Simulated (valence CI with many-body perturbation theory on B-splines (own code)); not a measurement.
Fr XXXVIII: calculated level list

Method: relativistic CI+MBPT: four valence electrons over a frozen Dirac-Fock core [Kr] 4d10, a basis of 8 s, 8 p, 9 d, 9 f, 6 g, 3 h, 2 i functions for each j, with the one-electron correlation potential Σ1, the two-electron term Σ2, the three-electron term Σ3, Breit, model QED; selected CI, second order for the rest, scaled by the run's own slope (own B-spline code, finite nucleus).

The last digits are not significant, and no measured levels were compared; by estimate large intervals hold to a few tenths of a per cent, small ones and those within an open d or f shell to about a per cent. Core correlation moves these levels by up to 6900 cm⁻¹, and in measured spectra 5 to 20 % of such shifts remained as error; rates that hang on mixing are uncertain with them. Only levels of the ground parity were solved; by the run's estimate the other parity begins above the list, which can be wrong where configurations are misplaced.

Levels 1 to 45 of 64, with energies above the lowest level, (4f5/2^4) J=4. "Leading %" is the weight of the configuration and term that name the level; weights of strongly mixed levels are sums over their largest components and can fall short. In the jj column 3d3/2^4 stands for four electrons in 3d with j = 3/2. Lifetimes count E1, E2, E3, M1 and M2 decay at the calculated energies, and are blank where another channel may lead or the interval is too uncertain; long ones can be off by a factor of two.

| No. | Configuration | Term | J | E (cm⁻¹) | Leading % | g | Lifetime | Leading jj |
| --- | --- | --- | --- | --- | --- | --- | --- | --- |
| 1 | 4f4 | 5I | 4 | 0.0 | 56 | 0.715 |  | 4f5/2^4 (85 %) |
| 2 | 4f4 | 3F | 2 | 42855 | 33 | 0.874 | 30.2 s | 4f5/2^4 (95 %) |
| 3 | 4f4 | 5I | 5 | 56600 | 79 | 0.926 | 126 μs | 4f5/2^3 4f7/2 (91 %) |
| 4 | 4f4 | 5I | 4 | 85585 | 26 | 0.977 | 118 μs | 4f5/2^3 4f7/2 (82 %) |
| 5 | 4f4 | 5I | 6 | 86041 | 54 | 0.999 | 996 μs | 4f5/2^3 4f7/2 (73 %) |
| 6 | 4f4 | 5F | 1 | 90601 | 67 | 0.203 | 356 μs | 4f5/2^3 4f7/2 (96 %) |
| 7 | 4f4 | 3K | 7 | 97764 | 38 | 1.019 | 24.9 ms | 4f5/2^3 4f7/2 (84 %) |
| 8 | 4f4 | 3G | 3 | 101830 | 37 | 1.015 | 305 μs | 4f5/2^3 4f7/2 (96 %) |
| 9 | 4f4 | 5G | 2 | 104640 | 45 | 0.729 | 301 μs | 4f5/2^3 4f7/2 (95 %) |
| 10 | 4f4 | 3K | 8 | 105200 | 28 | 1.031 | 191 ms | 4f5/2^3 4f7/2 (90 %) |
| 11 | 4f4 | 5G | 3 | 109080 | 46 | 1.020 | 116 μs | 4f5/2^3 4f7/2 (97 %) |
| 12 | 4f4 | 5S | 2 | 114200 | 32 | 1.427 | 614 μs | 4f5/2^3 4f7/2 (86 %) |
| 13 | 4f4 | 3P | 0 | 121240 | 52 |  | 233 ms | 4f5/2^4 (90 %) |
| 14 | 4f4 | 3G | 5 | 129160 | 28 | 1.105 | 368 μs | 4f5/2^3 4f7/2 (81 %) |
| 15 | 4f4 | 3K | 6 | 141540 | 50 | 0.958 | 56.6 μs | 4f5/2^2 4f7/2^2 (81 %) |
| 16 | 4f4 | 5F | 4 | 146890 | 42 | 1.196 | 268 μs | 4f5/2^3 4f7/2 (57 %) |
| 17 | 4f4 | 5I | 7 | 154260 | 52 | 1.037 | 101 μs | 4f5/2^2 4f7/2^2 (74 %) |
| 18 | 4f4 | 3M | 8 | 164000 | 40 | 1.071 | 133 μs | 4f5/2^2 4f7/2^2 (79 %) |
| 19 | 4f4 | 5D | 1 | 170000 | 72 | 1.489 | 214 μs | 4f5/2^3 4f7/2 (92 %) |
| 20 | 4f4 | 5G | 4 | 171220 | 53 | 1.032 | 63.0 μs | 4f5/2^2 4f7/2^2 (73 %) |
| 21 | 4f4 | 3H | 4 | 173810 | 27 | 1.100 | 107 μs | 4f5/2^3 4f7/2 (55 %) |
| 22 | 4f4 | 5F | 2 | 175650 | 41 | 1.117 | 69.0 μs | 4f5/2^2 4f7/2^2 (88 %) |
| 23 | 4f4 | 3G | 3 | 178030 | 46 | 0.934 | 68.8 μs | 4f5/2^2 4f7/2^2 (95 %) |
| 24 | 4f4 | 5G | 5 | 178410 | 32 | 1.124 | 96.7 μs | 4f5/2^2 4f7/2^2 (65 %) |
| 25 | 4f4 | 5F | 5 | 181690 | 39 | 1.132 | 144 μs | 4f5/2^2 4f7/2^2 (65 %) |
| 26 | 4f4 | 3F | 2 | 181940 | 29 | 1.188 | 90.3 μs | 4f5/2^2 4f7/2^2 (80 %) |
| 27 | 4f4 | 3H | 6 | 184710 | 36 | 1.137 | 566 μs | 4f5/2^3 4f7/2 (66 %) |
| 28 | 4f4 | 3P | 1 | 185950 | 63 | 1.028 | 90.2 μs | 4f5/2^2 4f7/2^2 (94 %) |
| 29 | 4f4 | 5D | 3 | 188560 | 32 | 1.239 | 262 μs | 4f5/2^2 4f7/2^2 (63 %) |
| 30 | 4f4 | 3M | 9 | 193270 | 69 | 1.037 | 141 μs | 4f5/2^2 4f7/2^2 (99 %) |
| 31 | 4f4 | 3L | 8 | 194000 | 65 | 1.008 | 242 μs | 4f5/2^2 4f7/2^2 (95 %) |
| 32 | 4f4 | 3F | 4 | 198460 | 49 | 1.172 | 111 μs | 4f5/2^2 4f7/2^2 (85 %) |
| 33 | 4f4 | 3P | 0 | 199120 | 92 |  | 282 μs | 4f5/2^2 4f7/2^2 (97 %) |
| 34 | 4f4 | 3H | 5 | 199540 | 49 | 1.072 | 129 μs | 4f5/2^2 4f7/2^2 (77 %) |
| 35 | 4f4 | 5D | 2 | 200880 | 33 | 1.058 | 73.9 μs | 4f5/2^2 4f7/2^2 (72 %) |
| 36 | 4f4 | 3I | 6 | 204870 | 58 | 1.047 | 178 μs | 4f5/2^2 4f7/2^2 (92 %) |
| 37 | 4f4 | 3F | 2 | 205380 | 31 | 1.003 | 87.1 μs | 4f5/2^2 4f7/2^2 (75 %) |
| 38 | 4f4 | 3I | 7 | 213950 | 50 | 1.060 | 162 μs | 4f5/2^2 4f7/2^2 (90 %) |
| 39 | 4f4 | 3F | 3 | 220660 | 35 | 1.145 | 214 μs | 4f5/2^2 4f7/2^2 (65 %) |
| 40 | 4f4 | 3H | 6 | 221220 | 47 | 1.065 | 138 μs | 4f5/2^2 4f7/2^2 (66 %) |
| 41 | 4f4 | 3M | 10 | 225510 | 63 | 1.058 | 2.83 ms | 4f5/2^2 4f7/2^2 (88 %) |
| 42 | 4f4 | 3H | 4 | 229560 | 30 | 1.052 | 82.3 μs | 4f5/2^2 4f7/2^2 (68 %) |
| 43 | 4f4 | 3K | 7 | 229810 | 59 | 1.026 | 39.5 μs | 4f5/2 4f7/2^3 (86 %) |
| 44 | 4f4 | 3K | 6 | 234140 | 42 | 1.072 | 151 μs | 4f5/2^2 4f7/2^2 (71 %) |
| 45 | 4f4 | 3H | 4 | 234310 | 46 | 1.010 | 108 μs | 4f5/2^2 4f7/2^2 (73 %) |

Where two levels of one J and parity lie close, their mixing, g and order are uncertain.

The ionisation energy to 4f3 4I°_9/2 of the next ion comes out as 1583.8 eV (NIST: 1600 ± 80 eV (theoretical)). All 64 levels together are meant to be complete up to 283260 cm⁻¹.

Run time: the calculation behind this needed 4.6 min of wall time on one thread of Intel Xeon at 2.3 GHz. The host was shared, so the time is rough.
